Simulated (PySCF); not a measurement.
## Electron correlation in Pa⁸⁶⁺ (protactinium, charge +86)

[He] 2s2 2p1, 2P determinant. Calculation: PySCF 2.14, in an uncontracted even-tempered set (18 s from 73 bohr⁻², ratio 2.2; 13 p from 95 bohr⁻², ratio 2.2; 5 d from 350 bohr⁻², ratio 2.4; 5 f from 520 bohr⁻², ratio 2.4; 4 g from 780 bohr⁻², ratio 2.4); the spin-free X2C one-electron Hamiltonian (Gaussian nucleus). Frozen: nothing; 5 electrons correlated; the 8 highest virtual orbitals of each spin left out.

MP2 pair energies summed by pair of shells (mhartree):

```tsv
pair	energy	share (%)
2s-2s	-94.11	36.3
1s-1s	-79.74	30.7
2s-2p	-42.17	16.3
1s-2s	-31.98	12.3
1s-2p	-11.47	4.4
```

Total MP2 correlation energy: -259.46 mhartree.

At this charge the one-electron X2C treatment keeps the bare 1/r₁₂, with no two-electron picture change or Breit term. That inflates the 1s pair energies well beyond their four-component values; and a scalar Hamiltonian misses the large spin-orbit splitting of the p shells, which matters for ns² → np² pairs.
